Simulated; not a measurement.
Input (RPA@PBE/cc-pV(T+d)Z): A basis named .json is the Basis Set Exchange file of that set.

Input:
```yaml
crystal:
  periodic: [false, false, false]
  atoms:
    - {symbol: O, position_ang: [-1.43584932, 0.23764025, 0.24271083]}
    - {symbol: Si, position_ang: [-0.01479057, -0.17249850, -0.24749786]}
    - {symbol: O, position_ang: [1.46173281, 0.06423212, 0.19041042]}
basis:
  gaussian:
    orbitals: cc-pV_T+d_Z.json
hamiltonian:
  xc: pbe
total_charge: -1
magnetization: {spin_polarized: true, initial_magnetization: 1}
correlation: {method: rpa, electrons: outside_noble_gas}
```

End of the output:

```
WARN dft: RAYON_NUM_THREADS=1 ignored (pool sized by the plan → 1); use --threads N
Functional definition: PBE
integrals: 0.06 GiB planned
612 factors; integrals over basis functions are off by at most 9.2e-4 eV
mean field: 0.25 GiB planned
mean field evaluation 1: about -11965.8786 eV, gradient 2.0e1 eV
mean field evaluation 2: about -11965.8768 eV, gradient 2.0e1 eV
mean field evaluation 4: about -11967.3596 eV, gradient 2.1e0 eV
mean field evaluation 8: about -11967.3822 eV, gradient 2.0e-2 eV
mean field evaluation 16: about -11967.3822 eV, gradient 5.5e-6 eV
mean field -11967.38220342 eV, -439.7931841928 hartree, gradient 5.5e-6 eV, S^2 0.753183; 0 other end points of the search recorded, 0 dependent functions left out
7 core orbitals not correlated
reference -11938.46126908 eV, -438.7303594589 hartree; 9, 8 occupied and 83, 84 virtual orbitals, 612 factors
Total energy: -11962.76279891 eV, -439.6234242079 hartree
```
